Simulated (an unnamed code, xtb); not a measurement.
PBE against PBE0 for SnH(SiH3)3, multiplicity 1. Each level is taken at its own relaxed geometries (xtb for GFN2-xTB; the unnamed code for the rest; where no basis is named, def2-TZVP with def2 ECPs; DFT functionals carry a dispersion term only where D3 is named).

The structure compared is the lowest at PBE0 among those that both levels reach and that pass the checks made (modes over 15 cm⁻¹, clear bonding, no singlet with degenerate open orbitals and, where defined, T1 under 0.022 for singlets or 0.03 for open shells and <S²> within 0.1 of the pure value). Its geometry at PBE0:

```xyz
14

Sn     0.2168     0.0222     0.6369
H      0.7697     0.0779     2.2589
Si     1.0551     2.1282    -0.5710
H      0.5942     2.1165    -1.9851
H      0.5286     3.3527     0.0889
H      2.5414     2.1812    -0.5573
Si    -2.3505    -0.0475     0.6653
H     -2.8703    -0.0874    -0.7278
H     -2.8319    -1.2565     1.3855
H     -2.8980     1.1591     1.3411
Si     1.1693    -2.0935    -0.4648
H      0.7044    -3.3100     0.2534
H      0.7152    -2.1753    -1.8787
H      2.6561    -2.0676    -0.4452
```
Charge 0, spin multiplicity 1.

| quantity | GFN2-xTB | PBE | PBE0 | PBE − PBE0 |
|---|---|---|---|---|
| Cs saddle (mode on H atoms) above the C3v minimum (kcal/mol) | - | 0.4 | 0.5 | 0.0 |
| mean Si–H bond (Å) | 1.457 | 1.497 | 1.487 | +0.009 |
| mean Si–Sn bond (Å) | 2.547 | 2.585 | 2.568 | +0.017 |
| mean Sn–H bond (Å) | 1.708 | 1.729 | 1.715 | +0.015 |
| highest mode (cm⁻¹) | 2303 | 2169 | 2230 | -60 |
| harmonic zero-point energy (kcal/mol) | 48.82 | 48.85 | 50.50 | -1.66 |

A dash: that level gave no like point that passes the checks.

Energy differences are electronic, without zero-point terms. The ab initio and DFT runs are restricted. Only some starts were tried; other isomers or loose complexes may lie lower. Modes are matched by rank, not by symmetry. 

PBE0 is itself an approximate functional, so these are differences between two approximations. Differences are taken before rounding.
Bonds are judged by distance (1.2 times the sum of covalent radii, 1.32 for bridging hydrogen, 1.5 where pieces are held stiffly; atoms across a flat four-ring of two O, N, S or halogen bridges, and doubly bridged s-block atoms, are not joined).
